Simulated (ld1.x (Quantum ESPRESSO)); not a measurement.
Building the TM potential for Hg (Z = 80) (PBE, fully relativistic).

ld1.x (Quantum ESPRESSO) 7.5 was run on this input:

```
&input
   title='Hg', zed=80., rel=2, dft='PBE', iswitch=3,
   config='[Xe] 4f14 5d10 6s1.5 6p0', rel_dist='average',
   nld=5, rlderiv=2.50, eminld=-3.0, emaxld=5.0, deld=0.02
 /
 &inputp
   pseudotype=2, tm=.true., lloc=-2, rcloc=2.25,
   nlcc=.true., new_core_ps=.true., rcore=1.50,
   file_pseudopw='Hg.UPF', file_wfcaegen='ae.wfc', file_wfcncgen='nc.wfc', file_beta='beta', file_chi='chi'
 /
3
6S  1  0   1.50   0.00  2.20  2.20  0.0
6P  2  1   0.00   0.00  2.25  2.25  0.0
5D  3  2  10.00   0.00  2.30  2.30  0.0
 &test
   configts(1)='5d10 6s1.5 6p0'
 /
```

Command:

```bash
ld1.x < Hg.in > Hg.out
```

Resulting log (shortened: banner, matrices, multipoles, cross overlaps and the repeated all-electron block are left out):

```
Program LD1 v.7.5
     --------------------------- All-electron run ----------------------------

     Hg
     dirac relativistic calculation

     atomic number is 80.00
     dft =PBE   lsd =0 sic =0 latt =0  beta=0.20 tr2=1.0E-14
     Exchange-correlation= PBE
                           (   1   4   3   4   0   0   0)
     mesh =1279 r(mesh) =  98.78773 a.u. xmin = -7.00 dx = 0.01250
     1 Ry =  13.60569312 eV, c = 137.03599908

     n l j   nl                  e(Ry)          e(Ha)          e(eV)
     Spin orbit split results
     1 0 0.5 1S 1( 2.00)     -6104.2544     -3052.1272    -83052.6124
     2 0 0.5 2S 1( 2.00)     -1081.2101      -540.6050    -14710.6123
     2 1 0.5 2P 1( 2.00)     -1037.1738      -518.5869    -14111.4688
     2 1 1.5 2P 1( 4.00)      -893.9922      -446.9961    -12163.3833
     3 0 0.5 3S 1( 2.00)      -256.7868      -128.3934     -3493.7619
     3 1 0.5 3P 1( 2.00)      -236.9984      -118.4992     -3224.5272
     3 1 1.5 3P 1( 4.00)      -205.2826      -102.6413     -2793.0120
     4 0 0.5 4S 1( 2.00)       -56.7079       -28.3540      -771.5509
     4 1 0.5 4P 1( 2.00)       -48.2307       -24.1153      -656.2115
     4 1 1.5 4P 1( 4.00)       -40.5729       -20.2864      -552.0219
     3 2 1.5 3D 1( 4.00)      -172.6093       -86.3046     -2348.4689
     3 2 2.5 3D 1( 6.00)      -165.8155       -82.9077     -2256.0345
     5 0 0.5 5S 1( 2.00)        -8.9863        -4.4931      -122.2646
     5 1 0.5 5P 1( 2.00)        -6.1934        -3.0967       -84.2653
     5 1 1.5 5P 1( 4.00)        -4.8516        -2.4258       -66.0097
     4 2 1.5 4D 1( 4.00)       -26.7422       -13.3711      -363.8462
     4 2 2.5 4D 1( 6.00)       -25.3149       -12.6574      -344.4266
     4 3 2.5 4F 1( 6.00)        -7.5196        -3.7598      -102.3095
     4 3 3.5 4F 1( 8.00)        -7.2115        -3.6057       -98.1172
     5 2 1.5 5D 1( 4.00)        -1.1284        -0.5642       -15.3528
     5 2 2.5 5D 1( 6.00)        -0.9923        -0.4961       -13.5004
     6 0 0.5 6S 1( 1.50)        -0.7839        -0.3919       -10.6648
     6 1 0.5 6P 1( 0.00)        -0.3529        -0.1764        -4.8008
     6 1 1.5 6P 1( 0.00)        -0.2830        -0.1415        -3.8504
     Averaged results
     1 0     1S 1( 2.00)     -6104.2544     -3052.1272    -83052.6124
     2 0     2S 1( 2.00)     -1081.2101      -540.6050    -14710.6123
     2 1     2P 1( 6.00)      -941.7194      -470.8597    -12812.7451
     3 0     3S 1( 2.00)      -256.7868      -128.3934     -3493.7619
     3 1     3P 1( 6.00)      -215.8545      -107.9273     -2936.8504
     4 0     4S 1( 2.00)       -56.7079       -28.3540      -771.5509
     4 1     4P 1( 6.00)       -43.1255       -21.5627      -586.7518
     3 2     3D 1(10.00)      -168.5330       -84.2665     -2293.0083
     5 0     5S 1( 2.00)        -8.9863        -4.4931      -122.2646
     5 1     5P 1( 6.00)        -5.2989        -2.6494       -72.0949
     4 2     4D 1(10.00)       -25.8858       -12.9429      -352.1944
     4 3     4F 1(14.00)        -7.3435        -3.6718       -99.9139
     5 2     5D 1(10.00)        -1.0467        -0.5234       -14.2414
     6 0     6S 1( 1.50)        -0.7839        -0.3919       -10.6648
     6 1     6P 1( 0.00)        -0.3063        -0.1531        -4.1672

     final scf error:  7.8E-15 reached in  32 iterations

     Etot =  -39324.001566 Ry,  -19662.000783 Ha, -535030.297672 eV

     Ekin =   45389.002392 Ry,   22694.501196 Ha,  617548.837698 eV
     Encl =  -99209.925910 Ry,  -49604.962955 Ha,-1349819.806685 eV
     Eh   =   15244.157377 Ry,    7622.078688 Ha,  207407.327185 eV
     Exc  =    -747.235424 Ry,    -373.617712 Ha,  -10166.655870 eV

     normalization and overlap integrals

     s(1S/1S) =  1.000000  <r> =   0.0166  <r2> =    0.0004  r(max) =   0.0102
     s(2S/2S) =  1.000000  <r> =   0.0692  <r2> =    0.0057  r(max) =   0.0589
     s(2P/2P) =  1.000000  <r> =   0.0569  <r2> =    0.0041  r(max) =   0.0442
     s(2P/2P) =  1.000000  <r> =   0.0656  <r2> =    0.0052  r(max) =   0.0513
     s(3S/3S) =  1.000000  <r> =   0.1801  <r2> =    0.0372  r(max) =   0.1662
     s(3P/3P) =  1.000000  <r> =   0.1704  <r2> =    0.0339  r(max) =   0.1561
     s(3P/3P) =  1.000000  <r> =   0.1863  <r2> =    0.0403  r(max) =   0.1704
     s(4S/4S) =  1.000000  <r> =   0.3990  <r2> =    0.1799  r(max) =   0.3746
     s(4P/4P) =  1.000000  <r> =   0.4011  <r2> =    0.1833  r(max) =   0.3746
     s(4P/4P) =  1.000000  <r> =   0.4353  <r2> =    0.2154  r(max) =   0.4037
     s(3D/3D) =  1.000000  <r> =   0.1621  <r2> =    0.0309  r(max) =   0.1327
     s(3D/3D) =  1.000000  <r> =   0.1670  <r2> =    0.0326  r(max) =   0.1378
     s(5S/5S) =  1.000000  <r> =   0.9025  <r2> =    0.9139  r(max) =   0.8336
     s(5P/5P) =  1.000000  <r> =   0.9724  <r2> =    1.0685  r(max) =   0.8763
     s(5P/5P) =  1.000000  <r> =   1.0695  <r2> =    1.2943  r(max) =   0.9565
     s(4D/4D) =  1.000000  <r> =   0.4425  <r2> =    0.2264  r(max) =   0.3987
     s(4D/4D) =  1.000000  <r> =   0.4536  <r2> =    0.2377  r(max) =   0.4088
     s(4F/4F) =  1.000000  <r> =   0.4793  <r2> =    0.2773  r(max) =   0.3653
     s(4F/4F) =  1.000000  <r> =   0.4860  <r2> =    0.2852  r(max) =   0.3699
     s(5D/5D) =  1.000000  <r> =   1.4482  <r2> =    2.4854  r(max) =   1.1394
     s(5D/5D) =  1.000000  <r> =   1.5137  <r2> =    2.7276  r(max) =   1.1829
     s(6S/6S) =  1.000000  <r> =   2.5959  <r2> =    7.6917  r(max) =   2.1825
     s(6P/6P) =  1.000000  <r> =   3.4756  <r2> =   14.0554  r(max) =   2.7676
     s(6P/6P) =  1.000000  <r> =   3.9555  <r2> =   18.1635  r(max) =   3.1361

     ------------------------ End of All-electron run ------------------------

     --------------------- Generating NC pseudopotential ---------------------

      Generating local potential from pseudized AE potential:
      Matching radius rcloc =   2.2500
      Enforcing V''(0)=0 (lloc=-2)

      Local pseudo, rcloc= 2.266 Estimated cut-off energy=     6.31 Ry

      Computing core charge for nlcc:

       r > 1.50 : true rho core
      Core charge pseudized with two Bessel functions
      Integrated core pseudo-charge :  11.89

     Fully relativistic calculation: |psi|^2

     Wfc 6S LC norm =  0.99992565 SC norm =  0.00007143 missing  0.00000292

     Wfc 6P LC norm =  0.99996164 SC norm =  0.00003812 missing  0.00000024

     Wfc 6P LC norm =  0.99997144 SC norm =  0.00002420 missing  0.00000436

     Wfc 5D LC norm =  0.99974683 SC norm =  0.00025311 missing  0.00000006

     Wfc 5D LC norm =  0.99976669 SC norm =  0.00023170 missing  0.00000161

      Wfc   6S  rcut= 2.210  Using Troullier-Martins method

      Wfc   6P  rcut= 2.266  Using Troullier-Martins method

      Wfc   6P  rcut= 2.266  Using Troullier-Martins method

      Wfc   5D  rcut= 2.323  Using Troullier-Martins method

      Wfc   5D  rcut= 2.323  Using Troullier-Martins method

     ------------------- End of pseudopotential generation -------------------

     Computing logarithmic derivative in   2.48866
     Computing logarithmic derivative in   2.48866
     Computing the partial wave expansion
     R is outside the sphere for l=    0 j= 0.50
     R is outside the sphere for l=    1 j= 0.50
     R is outside the sphere for l=    1 j= 1.50
     R is outside the sphere for l=    2 j= 1.50
     R is outside the sphere for l=    2 j= 2.50

     ---------------------- Testing the pseudopotential ----------------------

     Hg
     dirac relativistic calculation

     atomic number is 80.00   valence charge is 12.00
     dft =PBE   lsd =0 sic =0 latt =0  beta=0.20 tr2=1.0E-14
     mesh =1279 r(mesh) =  98.78773 xmin = -7.00 dx = 0.01250

     n l  j  nl             e AE (Ry)       e PS (Ry)    De AE-PS (Ry)
     3 2 1.5 5D   1( 4.00)       -1.12841       -1.12841        0.00000
     3 2 2.5 5D   1( 6.00)       -0.99226       -0.99226        0.00000
     1 0 0.5 6S   1( 1.50)       -0.78385       -0.78385        0.00000
     2 1 0.5 6P   1( 0.00)       -0.35285       -0.35285       -0.00000
     2 1 1.5 6P   1( 0.00)       -0.28300       -0.28300       -0.00000

     eps = 5.4E-15  iter =  9

     Etot =  -39324.001566 Ry,  -19662.000783 Ha, -535030.297672 eV
     Etotps =  -104.173450 Ry,     -52.086725 Ha,   -1417.351996 eV

     Ekin =      54.796497 Ry,      27.398249 Ha,     745.544324 eV
     Encl =    -161.244474 Ry,     -80.622237 Ha,   -2193.842828 eV
     Ehrt =      73.489966 Ry,      36.744983 Ha,     999.881922 eV
     Ecxc =     -37.274057 Ry,     -18.637028 Ha,    -507.139377 eV
     (Ecc =     -21.098163 Ry,     -10.549082 Ha,    -287.055132 eV)
     Epseu=     -33.941383 Ry,     -16.970691 Ha,    -461.796036 eV

     ---------------------- End of pseudopotential test ----------------------
```

Generation and configuration tests took about 2.4 s on one core of a shared server CPU.

Transferability test of the new file with ld1.x, input:

```
&input
   title='Hg', zed=80., rel=2, dft='PBE', iswitch=2,
   config='[Xe] 4f14 5d10 6s1.5 6p0', rel_dist='average'
 /
 &test
   file_pseudo='Hg.UPF', nconf=8,
   configts(1)='5d10 6s1.5 6p0',
   configts(2)='5d10 6s2 6p0',
   configts(3)='5d10 6s1 6p0',
   configts(4)='5d10 6s0 6p0',
   configts(5)='5d10 6s0 6p1',
   configts(6)='5d9 6s0 6p0',
   configts(7)='5d10 6s0 6p2',
   configts(8)='5d10 6s1 6p1'
 /
```

```bash
ld1.x < Hg.test.in > Hg.test.out
```

Pseudopotential blocks of its output, shortened (energy terms left out):

```
     ---------------------- Testing the pseudopotential ----------------------

     n l  j  nl             e AE (Ry)       e PS (Ry)    De AE-PS (Ry)
     3 2 1.5 5D   1( 4.00)       -1.12841       -1.12841        0.00000
     3 2 2.5 5D   1( 6.00)       -0.99226       -0.99226        0.00000
     1 0 0.5 6S   1( 1.50)       -0.78385       -0.78385        0.00000
     2 1 0.5 6P   1( 0.00)       -0.35285       -0.35285       -0.00000
     2 1 1.5 6P   1( 0.00)       -0.28300       -0.28300       -0.00000

     eps = 6.3E-15  iter =  9

     Etot =  -39324.001566 Ry,  -19662.000783 Ha, -535030.297673 eV
     Etotps =  -104.173450 Ry,     -52.086725 Ha,   -1417.351996 eV

     ---------------------- End of pseudopotential test ----------------------

          ---------------------- Testing the pseudopotential ----------------------

     n l  j  nl             e AE (Ry)       e PS (Ry)    De AE-PS (Ry)
     3 2 1.5 5D   1( 4.00)       -0.80809       -0.80900        0.00090
     3 2 2.5 5D   1( 6.00)       -0.67325       -0.67403        0.00079
     1 0 0.5 6S   1( 2.00)       -0.50190       -0.50150       -0.00040
     2 1 0.5 6P   1( 0.00)       -0.11419       -0.11403       -0.00016
     2 1 1.5 6P   1( 0.00)       -0.06610       -0.06606       -0.00004

     eps = 1.0E-15  iter = 10

     Etot =  -39324.322277 Ry,  -19662.161139 Ha, -535034.661174 eV
     Etotps =  -104.494040 Ry,     -52.247020 Ha,   -1421.713844 eV
     dEtot_ae =      -0.320711 Ry
     dEtot_ps =      -0.320590 Ry,   Delta E=      -0.000122 Ry

     ---------------------- End of pseudopotential test ----------------------

          ---------------------- Testing the pseudopotential ----------------------

     n l  j  nl             e AE (Ry)       e PS (Ry)    De AE-PS (Ry)
     3 2 1.5 5D   1( 4.00)       -1.46905       -1.46837       -0.00068
     3 2 2.5 5D   1( 6.00)       -1.33139       -1.33083       -0.00056
     1 0 0.5 6S   1( 1.00)       -1.08183       -1.08256        0.00074
     2 1 0.5 6P   1( 0.00)       -0.61400       -0.61453        0.00053
     2 1 1.5 6P   1( 0.00)       -0.52541       -0.52588        0.00047

     eps = 4.1E-16  iter =  9

     Etot =  -39323.535768 Ry,  -19661.767884 Ha, -535023.960164 eV
     Etotps =  -103.707472 Ry,     -51.853736 Ha,   -1411.012041 eV
     dEtot_ae =       0.465798 Ry
     dEtot_ps =       0.465978 Ry,   Delta E=      -0.000180 Ry

     ---------------------- End of pseudopotential test ----------------------

          ---------------------- Testing the pseudopotential ----------------------

     n l  j  nl             e AE (Ry)       e PS (Ry)    De AE-PS (Ry)
     3 2 1.5 5D   1( 4.00)       -2.20076       -2.20011       -0.00065
     3 2 2.5 5D   1( 6.00)       -2.05953       -2.05922       -0.00031
     1 0 0.5 6S   1( 0.00)       -1.71674       -1.72038        0.00364
     2 1 0.5 6P   1( 0.00)       -1.18359       -1.18689        0.00330
     2 1 1.5 6P   1( 0.00)       -1.05994       -1.06373        0.00380

     eps = 3.5E-15  iter =  7

     Etot =  -39322.140426 Ry,  -19661.070213 Ha, -535004.975570 eV
     Etotps =  -102.310134 Ry,     -51.155067 Ha,   -1392.000287 eV
     dEtot_ae =       1.861140 Ry
     dEtot_ps =       1.863316 Ry,   Delta E=      -0.002176 Ry

     ---------------------- End of pseudopotential test ----------------------

          ---------------------- Testing the pseudopotential ----------------------

     n l  j  nl             e AE (Ry)       e PS (Ry)    De AE-PS (Ry)
     3 2 1.5 5D   1( 4.00)       -1.59668       -1.59575       -0.00093
     3 2 2.5 5D   1( 6.00)       -1.45727       -1.45648       -0.00079
     1 0 0.5 6S   1( 0.00)       -1.17063       -1.17149        0.00086
     2 1 0.5 6P   1( 0.33)       -0.68620       -0.68664        0.00044
     2 1 1.5 6P   1( 0.67)       -0.59055       -0.59094        0.00038

     eps = 7.7E-15  iter =  9

     Etot =  -39322.998622 Ry,  -19661.499311 Ha, -535016.651929 eV
     Etotps =  -103.169962 Ry,     -51.584981 Ha,   -1403.698846 eV
     dEtot_ae =       1.002944 Ry
     dEtot_ps =       1.003488 Ry,   Delta E=      -0.000544 Ry

     ---------------------- End of pseudopotential test ----------------------

          ---------------------- Testing the pseudopotential ----------------------

     n l  j  nl             e AE (Ry)       e PS (Ry)    De AE-PS (Ry)
     3 2 1.5 5D   1( 3.60)       -3.21209       -3.22529        0.01319  !
     3 2 2.5 5D   1( 5.40)       -3.05991       -3.07276        0.01285  !
     1 0 0.5 6S   1( 0.00)       -2.50912       -2.51691        0.00779  !
     2 1 0.5 6P   1( 0.00)       -1.89378       -1.90119        0.00741  !
     2 1 1.5 6P   1( 0.00)       -1.72587       -1.74046        0.01460  !

     eps = 3.9E-15  iter =  7

     Etot =  -39319.529003 Ry,  -19659.764501 Ha, -534969.445350 eV
     Etotps =   -99.692967 Ry,     -49.846483 Ha,   -1356.391913 eV
     dEtot_ae =       4.472563 Ry
     dEtot_ps =       4.480483 Ry,   Delta E=      -0.007920 Ry

     ---------------------- End of pseudopotential test ----------------------

          ---------------------- Testing the pseudopotential ----------------------

     n l  j  nl             e AE (Ry)       e PS (Ry)    De AE-PS (Ry)
     3 2 1.5 5D   1( 4.00)       -1.09472       -1.09549        0.00078
     3 2 2.5 5D   1( 6.00)       -0.95625       -0.95701        0.00076
     1 0 0.5 6S   1( 0.00)       -0.70368       -0.70421        0.00053
     2 1 0.5 6P   1( 0.67)       -0.26273       -0.26273       -0.00000
     2 1 1.5 6P   1( 1.33)       -0.19170       -0.19155       -0.00015

     eps = 9.4E-15  iter = 14

     Etot =  -39323.410029 Ry,  -19661.705015 Ha, -535022.249410 eV
     Etotps =  -103.581405 Ry,     -51.790702 Ha,   -1409.296809 eV
     dEtot_ae =       0.591536 Ry
     dEtot_ps =       0.592045 Ry,   Delta E=      -0.000509 Ry

     ---------------------- End of pseudopotential test ----------------------

          ---------------------- Testing the pseudopotential ----------------------

     n l  j  nl             e AE (Ry)       e PS (Ry)    De AE-PS (Ry)
     3 2 1.5 5D   1( 4.00)       -0.96520       -0.96605        0.00085
     3 2 2.5 5D   1( 6.00)       -0.82853       -0.82932        0.00080
     1 0 0.5 6S   1( 1.00)       -0.61525       -0.61543        0.00018
     2 1 0.5 6P   1( 0.33)       -0.19758       -0.19757       -0.00001
     2 1 1.5 6P   1( 0.67)       -0.13741       -0.13737       -0.00004

     eps = 4.6E-16  iter =  9

     Etot =  -39323.883656 Ry,  -19661.941828 Ha, -535028.693425 eV
     Etotps =  -104.055468 Ry,     -52.027734 Ha,   -1415.746763 eV
     dEtot_ae =       0.117910 Ry
     dEtot_ps =       0.117982 Ry,   Delta E=      -0.000072 Ry

     ---------------------- End of pseudopotential test ----------------------
```
